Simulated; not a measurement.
Results of a calculation; reference values are marked as such.
Q: Valence configurations of Pa3+ (all share [Rn]). Code: a radial shooting solver on a logarithmic mesh with Libxc functionals. Model: Dirac Kohn-Sham, BLYP, spin-unpolarised, spherical densities, finite nucleus; open shells are shared between the two j in proportion to 2j + 1; Fermi nuclear charge, rms radius 5.6995 fm. Order these by energy: 5f1 7s1; 7p2; 5f1 6d1; 7s2; 5f0.5 6d1.5; 5f1 7p1; 5f1.5 6d0.5; 5f1.5 7p0.5; 5f2; 6d2.

A: From the lowest, in eV above it: 5f2 0.000; 5f1.5 6d0.5 1.258; 5f1 6d1 3.015; 5f1 7s1 3.948; 5f1.5 7p0.5 4.372; 5f0.5 6d1.5 5.303; 6d2 8.150; 5f1 7p1 9.832; 7s2 11.575; 7p2 24.356. NIST lists [Rn] 5f2 as the ground configuration; this level of theory agrees among the configurations tried. The energies are those of spherical spin-averaged densities, not of single terms.

Cost: 10 timed runs behind this took 0.2 to 0.23 s of wall time each (median 0.23 s), on one thread (processor not recorded).
